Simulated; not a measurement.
System: C₅H₁₁BO₂ (charge 0, singlet). SMILES: C=CCB(OC)OC
Geometry from a B3LYP-D3(BJ)/def2-TZVP optimisation:
```
B
O 1 1.3607
O 1 1.3668 2 117.68
C 3 1.4168 1 124.24 2 179.23
H 4 1.0896 3 107.95 1 151.85
H 4 1.0920 5 108.82 3 121.79
H 4 1.0921 5 108.74 6 118.55
C 2 1.4243 1 121.21 3 -1.34
H 8 1.0887 2 107.29 1 179.78
H 8 1.0916 9 109.48 2 120.63
H 8 1.0916 9 109.46 10 118.87
C 1 1.5869 2 117.46 8 177.97
H 12 1.0910 1 108.44 2 12.82
H 12 1.0964 13 107.37 1 -118.84
C 12 1.5019 13 109.91 14 -118.94
C 15 1.3280 12 125.31 13 -14.49
H 16 1.0824 15 121.50 12 -178.37
H 16 1.0841 17 116.98 15 -179.99
H 15 1.0868 16 118.34 17 -0.12
```
Charge 0, spin multiplicity 1.

Quantity: atomisation energy (electronic, to ground-state atoms), in kcal/mol. Valence correlation only, unless marked. Open shells are spin-unrestricted. No spin-orbit coupling. Non-relativistic. The coupled-cluster limit lacks core correlation, which all-electron functionals hold. Basis-set limits of correlation are two-point, X^-3; Hartree-Fock from the larger set. The bracket is a focal-point correction in the basis named.

```tsv
level	program	atomisation energy (kcal/mol)
PBE0/def2-TZVP	unnamed code	1897.1
```

Task: Estimate the value at RI-MP2/CBS(aug-cc-pVTZ,aug-cc-pVQZ)+[CCSD(T)-MP2]/aug-cc-pVTZ as computed with an electronic-structure code.

Result: 1893.8 kcal/mol
